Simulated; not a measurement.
The structure below was handed to an optimiser as a first guess. O3Si, start arrangement: zigzag chain, atoms in the order Si-O-O-O.

```xyz
4

Si    -0.3649     0.0000    -1.9050
O      0.3649     0.0000    -0.6350
O     -0.3649     0.0000     0.6350
O      0.3649     0.0000     1.9050
```
Charge 0, spin multiplicity 1.

Level of theory: PBE/def2-TZVP, restricted.

After 23 energy evaluations the energy has fallen by 62.7 kcal/mol and it ends as a complex of OSi + O2 (closest contact O2···O3 2.6 Å). Against the start: No longer counted as bonds: O2–O3 (1.46 → 2.62 Å). The end point (Cs): very flat minimum (lowest mode 16 cm⁻¹; its symmetry is not resolved).

Final geometry:
```xyz
4

Si    -0.1561     0.0000    -2.5511
O      0.2307     0.0000    -1.0701
O     -0.5218     0.0000     1.4372
O      0.4472     0.0000     2.1841
```

Another start of this set ends 63.4 kcal/mol lower at this level (planar, 3 bonds (3 O with 1 neighbour, 1 Si with 3 neighbours); D3h). The multiplicity was held at 1; other spin states were not compared, and one may lie lower. Distances between the pieces and their soft modes are only loosely converged. Bonds are judged by distance (1.2 times the sum of covalent radii, 1.32 for bridging hydrogen, 1.5 where pieces are held stiffly; atoms across a flat four-ring of two O, N, S or halogen bridges, and doubly bridged s-block atoms, are not joined).
